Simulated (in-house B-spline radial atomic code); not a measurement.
Orbital energies and mean radii along the 37-electron series, configuration [Kr] 4d1. The effective charge is n√(-2ε), a non-relativistic measure. Computed with an all-electron radial atomic-structure program (B-spline basis): non-relativistic Hartree-Fock, average of the configuration, point nuclei.

For ions that NIST doesn't list, the configuration is carried over from the isoelectronic series.

This level leaves out relativity, spin-orbit splitting included, which matters for heavy ions.

```
  ion    Z  energy of 3s (Eh)  mean radius of 3s (bohr)  energy of 3p (Eh)  mean radius of 3p (bohr)  energy of 4d (Eh)  mean radius of 4d (bohr)  effective charge of 3s
Es62+   99            -328.13                   0.15431            -316.89                    0.1459            -148.36                   0.27833                  76.852
Fm63+  100            -336.76                   0.15257            -325.38                   0.14421            -152.75                   0.27464                  77.856
Md64+  101            -345.49                   0.15086            -333.98                   0.14257             -157.2                   0.27104                   78.86
No65+  102            -354.35                    0.1492            -342.69                   0.14096            -161.71                   0.26754                  79.864
Lr66+  103            -363.31                   0.14757            -351.51                   0.13939            -166.28                   0.26413                  80.867
Rf67+  104            -372.38                   0.14598            -360.44                   0.13786            -170.92                   0.26081                  81.871
Db68+  105                  ?                         ?                  ?                         ?                  ?                         ?                       ?
Sg69+  106            -390.86                   0.14289            -378.64                   0.13488            -180.39                   0.25441                  83.878
Bh70+  107                  ?                         ?                  ?                         ?                  ?                         ?                       ?
Hs71+  108                  ?                         ?                  ?                         ?                  ?                         ?                       ?
Mt72+  109            -419.42                    0.1385            -406.77                   0.13065            -195.05                   0.24539                  86.888
Ds73+  110            -429.16                   0.13709            -416.37                    0.1293            -200.07                   0.24252                  87.891
Rg74+  111            -439.01                   0.13572            -426.08                   0.12798            -205.14                   0.23972                  88.894
Cn75+  112            -448.97                   0.13437             -435.9                   0.12668            -210.28                   0.23699                  89.897
Fl77+  114            -469.23                   0.13175            -455.88                   0.12417            -220.75                    0.2317                  91.903
Mc78+  115            -479.53                   0.13047            -466.04                   0.12295            -226.07                   0.22915                  92.906
Lv79+  116            -489.94                   0.12923             -476.3                   0.12175            -231.46                   0.22665                  93.909
Ts80+  117            -500.46                     0.128            -486.68                   0.12057            -236.91                   0.22421                  94.912
Og81+  118            -511.09                    0.1268            -497.17                   0.11942            -242.43                   0.22182                  95.915
```

Task: Fill in the row of Db68+.

Result: energy of 3s (Eh): -381.57; mean radius of 3s (bohr): 0.14442; energy of 3p (Eh): -369.49; mean radius of 3p (bohr): 0.13635; energy of 4d (Eh): -175.62; mean radius of 4d (bohr): 0.25757; effective charge of 3s: 82.875.

Task: Fill in the row of Bh70+.

Result: energy of 3s (Eh): -400.27; mean radius of 3s (bohr): 0.14139; energy of 3p (Eh): -387.91; mean radius of 3p (bohr): 0.13344; energy of 4d (Eh): -185.21; mean radius of 4d (bohr): 0.25133; effective charge of 3s: 84.881.

Task: Fill in the row of Hs71+.

Result: energy of 3s (Eh): -409.79; mean radius of 3s (bohr): 0.13993; energy of 3p (Eh): -397.28; mean radius of 3p (bohr): 0.13203; energy of 4d (Eh): -190.1; mean radius of 4d (bohr): 0.24832; effective charge of 3s: 85.885.

Task: How does the screening of 3s change?

Result: Z less the effective charge goes from 22.15 at Z = 99 to 22.09 at Z = 118.

Cost: 19 timed runs behind this took 0.04 to 0.14 s of wall time each (median 0.06 s), on one thread (processor not recorded).
